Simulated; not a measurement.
Reactions of `N#CCC(F)(F)F`.

Gas-phase electronic energies from the program, PBE0-D4/def2-TZVP geometries. CCSD(T)/CBS is the MP2 limit (def2-TZVPP, def2-QZVPP) plus CCSD(T) − MP2 in def2-TZVPP, frozen cores. This one scheme is used for every species, atoms too. DFT in def2-TZVPP. Open shells (•) are unrestricted, without spin–orbit coupling. Spin–orbit coupling would lower the free atoms: a little for C, F. For Br, Se, Ti outer-core shells are correlated without core-valence functions, so the limit isn't a true one: a few kJ/mol of doubt a bond, and 10 to 20 or more in all where bonds break to atoms. Scalar relativity is left out up to krypton. One conformer a species, not always the lowest.

| reaction | CCSD(T)/CBS(def2) (kJ/mol) |
| --- | --- |
| `N#CCC(F)(F)F` + H₂Se → `FC(F)(F)[SeH]` + acetonitrile | 25 |
| `N#CCC(F)(F)F` + HBr → `FC(F)(F)CBr` + `C#N` | 38 |
| `N#CCC(F)(F)F` + `[OH][Ti]([F])([F])[F]` → `FC(F)(F)C[O][Ti]([F])([F])[F]` + `C#N` | ? |
| `N#CCC(F)(F)F` + `OCF` → `N#CCOCF` + trifluoromethane | 63 |
| `N#CCC(F)(F)F` + H–F → `N#CCF` + trifluoromethane | 81 |
| `N#CCC(F)(F)F` + `OC(F)[SiH3]` → `N#COC(F)[SiH3]` + `CC(F)(F)F` | 60 |
| `N#CCC(F)(F)F` + `OCO` → `N#COCO` + `CC(F)(F)F` | ? |
| `N#CCC(F)(F)F` → `[CH2]` (triplet) + `N#CC(F)(F)F` | 499 |
| `N#CCC(F)(F)F` → 3 C• + 3 F• + 2 H• + N• | ? |
| `N#CCC(F)(F)F` → `N#CCF` + `F[C]F` | 325 |

Q: Fill in the missing values. (Best estimate.)

A: the program gave: `N#CCC(F)(F)F` + `[OH][Ti]([F])([F])[F]` → `FC(F)(F)C[O][Ti]([F])([F])[F]` + `C#N`: +54.1 kJ/mol; `N#CCC(F)(F)F` + `OCO` → `N#COCO` + `CC(F)(F)F`: +53.2 kJ/mol; `N#CCC(F)(F)F` → 3 C• + 3 F• + 2 H• + N•: +3966.3 kJ/mol.

Largest T1 diagnostic: 0.023, for `[OH][Ti]([F])([F])[F]`.

Wall-clock times of runs on species here (2 to 12 atoms): PBE0-D4/def2-TZVPP single point (22 runs), 0.15 to 8 s each on 2 to 4 threads, plus one NVIDIA H100 GPU for one of the runs; PBE0-D4/def2-TZVP vibrational analysis (19 runs), 1.2 s to 3 min each on 2 to 4 threads, plus one NVIDIA H100 GPU for 2 of the runs. They ran on various AMD EPYC, Arm Neoverse and Intel Xeon processors (where recorded). Some hosts and some GPUs were shared with other jobs. The program was a development build.
